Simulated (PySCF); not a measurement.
Positional isomers: quinoline silyl+boryl. Isolated molecules, 0 K electronic values unless said otherwise. One relaxed conformer stands for each flexible species; it need not be the lowest. Strings in code marks are SMILES.

The four lowest singlet excitations (Tamm–Dancoff). Computed with PySCF 2.14.0 with PBE-D3(BJ)/def2-TZVP // PBE-D3(BJ)/def2-SVP. Excitations are Tamm–Dancoff values on a coarser integration grid. The basis has no diffuse functions, so Rydberg states are missing or too high.

```csv
state,energy (eV),wavelength (nm),oscillator strength
S1,2.49,498,0.001
S2,2.93,423,0.046
S3,3.48,357,0.071
S4,3.94,315,0.000
```

Task: Name which member gives these states.
(A) `Bc1ccc([SiH3])c2ncccc12`
(B) `Bc1c([SiH3])ccc2ncccc12`
(C) `Bc1cc([SiH3])cc2ncccc12`
(D) `Bc1cc([SiH3])nc2ccccc12`

Result: D, `Bc1cc([SiH3])nc2ccccc12`
